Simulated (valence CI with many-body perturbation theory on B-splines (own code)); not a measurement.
# Bk LXXXV: calculated level list

Calculated by valence CI with perturbative core correlation (CI+MBPT): three valence electrons over a frozen Dirac-Fock core [Ne], a basis of 11 s, 11 p, 10 d, 8 f, 5 g, 2 h functions for each j, with the one-electron correlation potential Σ1 (screened to all orders), the two-electron term Σ2, the three-electron term Σ3, Breit, model QED; selected single and double excitations, second order for the rest, scaled by the run's own slope (own B-spline code, finite nucleus).

The last digits are not significant, and no measured levels were compared; by estimate large intervals hold to a few tenths of a per cent, small ones and those within an open d or f shell to about a per cent.

Levels 46 to 90 of 157, with energies above the lowest level, (3s^2 3p1/2) J=1/2. "Leading %" is the weight of the configuration and term that name the level; weights of strongly mixed levels are sums over their largest components and can fall short. In the jj column 3d3/2^4 stands for four electrons in 3d with j = 3/2.

| No. | Configuration | Term | J | E (eV) | Leading % | Second component | Leading jj |
| --- | --- | --- | --- | --- | --- | --- | --- |
| 46 | 3s 3d2 | 4F | 3/2 | 3647.4 | 39 | 22 % 3p2 3d 2D | 3p1/2 3p3/2 3d3/2 (50 %) |
| 47 | 3s 3p 3d | 2P° | 1/2 | 3649.0 | 82 | 9 % 3s 3p 3d 4D° | 3s 3p3/2 3d5/2 (98 %) |
| 48 | 3s 3p 3d | 2P° | 3/2 | 3665.8 | 72 | 10 % 3s 3p 3d 4P° | 3s 3p3/2 3d5/2 (100 %) |
| 49 | 3s 3d2 | 4F | 5/2 | 3667.8 | 27 | 18 % 3s 3d2 2D | 3s 3d3/2^2 (63 %) |
| 50 | 3s 3p 3d | 2D° | 5/2 | 3668.1 | 61 | 22 % 3s 3p 3d 2F° | 3s 3p3/2 3d5/2 (98 %) |
| 51 | 3s 3d2 | 4P | 1/2 | 3693.1 | 40 | 26 % 3s 3d2 2S | 3s 3d3/2^2 (74 %) |
| 52 | 3p 3d2 | 4G° | 5/2 | 3861.0 | 50 | 37 % 3p 3d2 2F° | 3p1/2 3d3/2^2 (100 %) |
| 53 | 3p2 3d | 4D | 7/2 | 3862.1 | 48 | 28 % 3p2 3d 4F | 3p1/2 3p3/2 3d5/2 (94 %) |
| 54 | 3p2 3d | 2G | 9/2 | 3868.6 | 55 | 28 % 3p2 3d 4F | 3p1/2 3p3/2 3d5/2 (84 %) |
| 55 | 3p2 3d | 2P | 3/2 | 3877.8 | 50 | 19 % 3p2 3d 4P | 3p1/2 3p3/2 3d5/2 (91 %) |
| 56 | 3p2 3d | 2D | 5/2 | 3881.2 | 38 | 15 % 3p2 3d 2F | 3p1/2 3p3/2 3d5/2 (83 %) |
| 57 | 3p2 3d | 2F | 7/2 | 3892.6 | 32 | 32 % 3s 3d2 4F | 3p1/2 3p3/2 3d5/2 (55 %) |
| 58 | 3p2 3d | 4P | 5/2 | 3901.2 | 44 | 28 % 3p2 3d 2F | 3p1/2 3p3/2 3d5/2 (92 %) |
| 59 | 3p2 3d | 2P | 1/2 | 3913.3 | 38 | 32 % 3p2 3d 2S | 3p1/2 3p3/2 3d5/2 (74 %) |
| 60 | 3s 3d2 | 4F | 5/2 | 3917.0 | 56 | 19 % 3s 3d2 4P | 3s 3d3/2 3d5/2 (97 %) |
| 61 | 3p2 3d | 2D | 3/2 | 3921.2 | 45 | 15 % 3p2 3d 4D | 3p1/2 3p3/2 3d5/2 (84 %) |
| 62 | 3p 3d2 | 2P° | 1/2 | 3925.3 | 49 | 36 % 3p 3d2 4D° | 3p1/2 3d3/2^2 (100 %) |
| 63 | 3s 3d2 | 4F | 7/2 | 3925.9 | 46 | 23 % 3p2 3d 2F | 3s 3d3/2 3d5/2 (65 %) |
| 64 | 3p 3d2 | 2D° | 3/2 | 3926.4 | 43 | 32 % 3p 3d2 4F° | 3p1/2 3d3/2^2 (100 %) |
| 65 | 3s 3d2 | 4P | 3/2 | 3927.0 | 79 | 10 % 3s 3d2 2D | 3s 3d3/2 3d5/2 (99 %) |
| 66 | 3s 3d2 | 2G | 9/2 | 3945.2 | 60 | 23 % 3s 3d2 4F | 3s 3d3/2 3d5/2 (83 %) |
| 67 | 3s 3d2 | 2G | 7/2 | 3954.7 | 59 | 21 % 3s 3d2 2F | 3s 3d3/2 3d5/2 (84 %) |
| 68 | 3s 3d2 | 2F | 5/2 | 3955.3 | 41 | 26 % 3s 3d2 4P | 3s 3d3/2 3d5/2 (77 %) |
| 69 | 3s 3d2 | 2P | 3/2 | 3966.1 | 36 | 21 % 3s 3d2 2D | 3s 3d3/2 3d5/2 (76 %) |
| 70 | 3s 3d2 | 2P | 1/2 | 3978.4 | 48 | 25 % 3s 3d2 4P | 3s 3d3/2 3d5/2 (73 %) |
| 71 | 3p 3d2 | 4G° | 7/2 | 4161.1 | 53 | 16 % 3p 3d2 2G° | 3p1/2 3d3/2 3d5/2 (100 %) |
| 72 | 3p 3d2 | 2D° | 5/2 | 4165.5 | 24 | 23 % 3p 3d2 4F° | 3p1/2 3d3/2 3d5/2 (100 %) |
| 73 | 3p 3d2 | 4D° | 3/2 | 4175.0 | 41 | 19 % 3p 3d2 2D° | 3p1/2 3d3/2 3d5/2 (100 %) |
| 74 | 3p 3d2 | 4P° | 1/2 | 4179.9 | 50 | 28 % 3p 3d2 4D° | 3p1/2 3d3/2 3d5/2 (100 %) |
| 75 | 3p 3d2 | 2H° | 9/2 | 4181.3 | 56 | 31 % 3p 3d2 2G° | 3p1/2 3d3/2 3d5/2 (100 %) |
| 76 | 3s 3d2 | 4F | 9/2 | 4197.3 | 74 | 26 % 3s 3d2 2G | 3s 3d5/2^2 (99 %) |
| 77 | 3p 3d2 | 2D° | 5/2 | 4218.5 | 28 | 17 % 3p 3d2 4D° | 3p1/2 3d3/2 3d5/2 (100 %) |
| 78 | 3s 3d2 | 2D | 5/2 | 4219.5 | 50 | 42 % 3s 3d2 4P | 3s 3d5/2^2 (99 %) |
| 79 | 3p 3d2 | 2F° | 7/2 | 4225.9 | 50 | 29 % 3p 3d2 2G° | 3p1/2 3d3/2 3d5/2 (99 %) |
| 80 | 3s 3d2 | 2F | 7/2 | 4230.9 | 63 | 20 % 3s 3d2 2G | 3s 3d5/2^2 (98 %) |
| 81 | 3p 3d2 | 2P° | 3/2 | 4234.2 | 34 | 24 % 3p 3d2 4D° | 3p1/2 3d3/2 3d5/2 (100 %) |
| 82 | 3s 3d2 | 2P | 3/2 | 4239.1 | 44 | 43 % 3s 3d2 2D | 3s 3d5/2^2 (98 %) |
| 83 | 3s 3d2 | 2S | 1/2 | 4265.1 | 63 | 21 % 3s 3d2 4P | 3s 3d5/2^2 (98 %) |
| 84 | 3p 3d2 | 4D° | 7/2 | 4475.7 | 41 | 28 % 3p 3d2 2F° | 3p1/2 3d5/2^2 (100 %) |
| 85 | 3p 3d2 | 2G° | 9/2 | 4484.0 | 37 | 26 % 3p 3d2 4G° | 3p1/2 3d5/2^2 (100 %) |
| 86 | 3p 3d2 | 2P° | 3/2 | 4492.8 | 30 | 24 % 3p 3d2 2D° | 3p1/2 3d5/2^2 (100 %) |
| 87 | 3p 3d2 | 2F° | 5/2 | 4497.4 | 39 | 28 % 3p 3d2 2D° | 3p1/2 3d5/2^2 (100 %) |
| 88 | 3p 3d2 | 2P° | 1/2 | 4533.3 | 70 | 21 % 3p 3d2 4D° | 3p1/2 3d5/2^2 (99 %) |
| 89 | 3p3 | 2P° | 3/2 | 4716.2 | 50 | 28 % 3p3 2D° | 3p3/2^3 (100 %) |
| 90 | 3p2 3d | 2D | 3/2 | 4989.5 | 31 | 27 % 3p2 3d 4P | 3p3/2^2 3d3/2 (100 %) |

The run behind this took 51 s (wall time) on one thread of Intel Xeon Platinum 8559C (Emerald Rapids). The host was shared with other jobs.
